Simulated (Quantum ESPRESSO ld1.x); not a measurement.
Species: the thorium ion Th+. Configuration: [Rn] 6d1 7s2 (the NIST ground configuration). Method: Dirac Kohn-Sham, revPBE, spin-unpolarised, spherical densities, point nucleus; open shells fill j = l - 1/2 first; computed with ld1.x of Quantum ESPRESSO 7.5.

Normalised radial functions P(r) = r R(r) (large component), r in bohr:

```
   r/bohr * 6p3/2, o 7s1/2 (the largest magnitude, 0.801, reaches the edge; | marks zero, & curves that meet)
 0.001433                             *o
 0.001974                             *o
 0.002696                             *o
 0.003713                             * o
 0.005073                             |*o
 0.006986                             |*o
 0.009544                             |o*
  0.01314                             |o *
  0.01796                             o   *
  0.02473                           o |    *
  0.03378                           o |    *
  0.04652                           o |   *
  0.06356                             &
  0.08753                        *    | o
   0.1196                      *      |  o
   0.1647                          *  o
    0.225                         o   |      *
   0.3098                         o   |         *
   0.4232                            *|  o
   0.5829               *             |      o
   0.7963                  *          o
    1.097                   o         |         *
    1.498                     o       |                          *
    2.063                             |      o                  *
    2.818                             |              *   o
    3.881                             |    *              o
    5.303                             |*         o
    7.302                             *   o
    9.976                             *o
```

6p3/2: eigenvalue -28.387 eV, 4 radial nodes at r = 0.0640, 0.180, 0.416, 0.953 bohr, <r> = 1.93 bohr, 90 % of the charge inside 2.77 bohr. 7s1/2: eigenvalue -9.978 eV, 6 radial nodes at r = 0.0160, 0.0655, 0.168, 0.370, 0.791, 1.81 bohr, <r> = 3.73 bohr, 90 % of the charge inside 5.32 bohr.

Time and hardware: the run behind this took 3 s on one thread (processor not recorded).
